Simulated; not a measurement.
Values are calculated unless marked as measured or tabulated.
All-electron atom: Pu13+ in [Xe] 4f14 5d9 6s2 6p2 (not the ground configuration).

Code: a radial shooting solver on a logarithmic mesh with Libxc functionals. Model: scalar-relativistic Kohn-Sham, BLYP, spin-polarised, spherical densities, finite nucleus; open shells are filled with parallel spins first (spin-orbit coupling, left out, can overturn this in heavy ions); Fermi nuclear charge, rms radius 5.8948 fm.

Energy parts (eV):
| part | energy |
|---|---|
| total | -802811.43 |
| kinetic | 951698.18 |
| electron-nucleus | -2020157.16 |
| Hartree | 278784.82 |
| exchange-correlation | -13137.27 |

Orbitals (lengths in bohr, moments of r in powers of bohr):
| orbital | occ. | eigenvalue (eV) | <r^2> |
|---|---|---|---|
| 1s up | 1 | -122420.1 | 0.0002464 |
| 1s down | 1 | -122420.0 | 0.0002464 |
| 2s up | 1 | -23273.16 | 0.003669 |
| 2s down | 1 | -23272.84 | 0.003669 |
| 2p up | 3 | -19244.44 | 0.003316 |
| 2p down | 3 | -19244.11 | 0.003316 |
| 3s up | 1 | -6093.002 | 0.02350 |
| 3s down | 1 | -6092.793 | 0.02349 |
| 3p up | 3 | -4979.833 | 0.02539 |
| 3p down | 3 | -4979.605 | 0.02539 |
| 3d up | 5 | -4042.298 | 0.02118 |
| 3d down | 5 | -4042.005 | 0.02118 |
| 4s up | 1 | -1743.555 | 0.1078 |
| 4s down | 1 | -1743.164 | 0.1078 |
| 4p up | 3 | -1379.583 | 0.1264 |
| 4p down | 3 | -1379.202 | 0.1263 |
| 4d up | 5 | -1023.386 | 0.1373 |
| 4d down | 5 | -1022.955 | 0.1372 |
| 4f up | 7 | -650.3260 | 0.1341 |
| 4f down | 7 | -649.8738 | 0.1340 |
| 5s up | 1 | -564.1112 | 0.4461 |
| 5s down | 1 | -562.6977 | 0.4456 |
| 5p up | 3 | -447.5221 | 0.5576 |
| 5p down | 3 | -445.9673 | 0.5565 |
| 5d up | 5 | -325.6576 | 0.7238 |
| 5d down | 4 | -323.9128 | 0.7207 |
| 6s up | 1 | -242.2674 | 1.650 |
| 6s down | 1 | -239.4186 | 1.647 |
| 6p up | 2 | -203.0419 | 2.086 |
| 6p down | 0 | -200.0919 | 2.099 |

The highest occupied level is 6p up at -203.04 eV. The spin density at the nucleus is -42.81 e/bohr^3 (1s -7.06, 2s -3.49, 3s 2.99, 4s 6.50, 5s -17.14, 6s -24.61). The density falls to 0.001 e/bohr^3 at r = 2.52 bohr. Summed over all electrons, <r^2> = 22.87 bohr^2, which gives a Langevin (diamagnetic) susceptibility term of -18.1 x 10^-6 cm^3/mol. The electron density at the nucleus is 8.031e+06 e/bohr^3 (large components only). Spin moment in Bohr magnetons: 3.

Cost: the run behind this took 0.31 s of wall time on one thread (processor not recorded).
